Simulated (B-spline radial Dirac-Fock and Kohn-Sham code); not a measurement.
Core and valence levels of Ra⁸²⁺

System: the Ra⁸²⁺ ion, configuration [He] 2s2 2p2; nuclear rms radius 5.7211 fm (A = 226).

Level of theory: Dirac-Fock energy differences between relaxed states, corrected for Breit and QED terms; a B-spline atomic structure program. The model has no electron correlation. Energies are counted from the vacuum level.

All terms are in eV, carry their sign (relaxation lowers the binding energy) and add up to the binding energy; ⟨r⟩ is the mean radius of the orbital in the initial state.

| subshell | −ε (Koopmans) | relaxation | Gaunt | retardation | QED | binding energy | ⟨r⟩ (bohr) |
| --- | --- | --- | --- | --- | --- | --- | --- |
| K | 114955.7 | -13.54 | -354.65 | 14.99 | -221.32 | 114381.2 | 0.015 |
| L1 | 28327.1 | -1.29 | -43.18 | 3.36 | -38.31 | 28247.7 | 0.059 |
| L2,3 | 25761.7 | -1.44 | -51.08 | 11.81 | -5.00 | 25716.0 | 0.056 |

For the deepest level, K (1s), the Breit terms make up -0.297 % of the binding energy, QED -0.193 % and orbital relaxation -0.012 %.

Going to the tabulated ground configuration of the next ion removes an electron from L2,3 (2p), computed at 25716.0 eV. NIST lists 27830 ± 170 eV as the ionisation energy of this species (theoretical), +2113.99 eV from the computed value. Where a p, d or f shell is open in either ion the computed value averages over both j values and all terms, while the table refers to the lowest levels; that difference holds spin-orbit splitting (largest in heavy or highly charged ions), term energies where several electrons share open shells, and correlation, and it can reach 10 % or more.
